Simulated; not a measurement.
Input:
A basis named .json is the Basis Set Exchange file of that set.

Input:
```yaml
crystal:
  periodic: [false, false, false]
  atoms:
    - {symbol: Si, position_ang: [1.20246624, -0.33920449, -0.22124673]}
    - {symbol: O, position_ang: [1.75137592, -0.10526372, -1.62564756]}
    - {symbol: Br, position_ang: [-0.88130099, 0.15974207, 0.46007527]}
basis:
  gaussian:
    orbitals: def2-TZVPPD.json
total_charge: 1
magnetization: {spin_polarized: false}
correlation: {method: ccsd_t, electrons: outside_noble_gas}
```

Problem. Which total energy does the run end on?

Solution. -2936.44067 Eh (CCSD(T)/def2-TZVPPD). The basis has 145 functions.

This state (charge 1, singlet) is run at the relaxed geometry of the species with charge 0 and multiplicity 2.
